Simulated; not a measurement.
Results of a calculation; reference values are marked as such.
Task: These are the eigenvalues of the occupied orbitals of an atom or ion with whole-number occupations (hartree). Code: a radial shooting solver on a logarithmic mesh with Libxc functionals. Model: scalar-relativistic Kohn-Sham, BLYP, spin-polarised, spherical densities, point nucleus.

orbital  eigenvalue
1s up     -5568.200
1s down   -5568.200
2s up     -1115.317
2s down   -1115.303
2p up     -892.5595
2p down   -892.5465
3s up     -317.8564
3s down   -317.8498
3p up     -257.4740
3p down   -257.4670
3d up     -214.0815
3d down   -214.0703
4s up     -111.6518
4s down   -111.6379
4p up     -91.86901
4p down   -91.85593
4d up     -75.22247
4d down   -75.20666
4f up     -58.77291
4f down   -58.75684
5s up     -51.15248
5s down   -51.08192
5p up     -44.01385
5p down   -43.93053
5d up     -37.40288

Which element is it, and in what charge state? The configuration may be excited. Open shells, if any, are filled with parallel spins first.

Result: Z = 102, nobelium, charge +33: No33+ in [Xe] 4f14 5d1. The list shows which subshells hold electrons but not how many an open one holds; the 1s level, -5568.2 hartree, gives Z - s = 105.5 by -(Z - s)^2/2, which with screening and relativity narrows Z to a few neighbours, and the depths of the outer levels then fix element, charge and occupations together.

Timing: the run behind this took 0.28 s (wall time) on one thread (processor not recorded).
